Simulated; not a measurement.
Reactions of `N[SiH](F)CF`.

Computed with an electronic-structure code on PBE0-D4/def2-TZVP structures; ΔE is electronic, products minus reactants. CCSD(T)/CBS is the MP2 limit (def2-TZVPP, def2-QZVPP) plus CCSD(T) − MP2 in def2-TZVPP, frozen cores. This one scheme is used for every species. Functionals use def2-TZVPP. B3LYP here is the variant with VWN-RPA as its local correlation; programs differ in this. Each species was taken in one conformer, which may not be the lowest.

```
                                                                       reaction  MP2/CBS(def2) (kJ/mol)  ωB97X-V (kJ/mol)  B3LYP-D4 (kJ/mol)
                   `N[SiH](F)CF` + silanol → `N[SiH](F)[SiH2]O` + fluoromethane                       5                 2                 -1
     `N[SiH](F)CF` + `B[SiH2][SiH](N)F` → `N[Si@H](F)[Si@@H](N)F` + `B[SiH2]CF`                      28                25                 27
                    `N[SiH](F)CF` + `[F][AlH2]` → `F[CH2][AlH][F]` + `N[SiH2]F`                       9                12                 10
          `N[SiH](F)CF` + `N[SiH](O)O` → `N[SiH](F)[Si](N)(O)O` + fluoromethane                       3                -1                 -6
                    `N[SiH](F)CF` + `B[SiH2]OCC` → `B[SiH2][SiH](N)F` + `CCOCF`                     107                93                 95
          `N[SiH](F)CF` + `S[SiH]1C[SiH2]1` → `N[SiH2]CF` + `F[Si]1(S)C[SiH2]1`                      35                33                 32
   `N[SiH](F)CF` + `N[SiH2]N[SiH](N)O` → `N[Si@H](O)N[Si@@H](N)F` + `N[SiH2]CF`                      -4                -4                 -4
      `N[SiH](F)CF` + `N[SiH](S)Cl` → `N[Si@H](F)S[Si@@H](N)Cl` + fluoromethane                     -93               -81                -85
                             `N[SiH](F)CF` + H₂O → `N[SiH](O)F` + fluoromethane                    -133              -129               -131
`N[SiH](F)CF` + `[CH3][Al]([F])[CH2]O` → `N[SiH](F)CO` + `[CH3][Al]([F])[CH2]F`                     -11               -10                -10
```

Task: Give the CCSD(T)/CBS values in the same order. (Estimate.)

Result: The calculation gave: 2, 28, 10, 0, 99, 34, -4, -85, -131, -11 kJ/mol.

Largest T1 diagnostic: 0.014, for `B[SiH2][SiH](N)F`.

Wall-clock times of runs on species here (3 to 15 atoms): PBE0-D4/def2-TZVPP single point (26 runs), 0.2 to 12 s each on 2 to 4 threads, plus one NVIDIA H100 GPU for 5 of the runs; wB97X-V/def2-TZVPP single point (26 runs), 0.5 to 13 s each on 2 to 4 threads, plus one NVIDIA H100 GPU for 5 of the runs; PBE0-D4/def2-TZVP relaxation (26 runs), 0.8 s to 2.6 min each on 2 to 4 threads, plus one NVIDIA H100 GPU for 5 of the runs; PBE0-D4/def2-TZVP vibrational analysis (18 runs), 0.8 s to 4.3 min each on 2 to 4 threads. They ran on various AMD EPYC, Arm Neoverse and Intel Xeon processors (where recorded). Some hosts and some GPUs were shared with other jobs. The program was a development build.
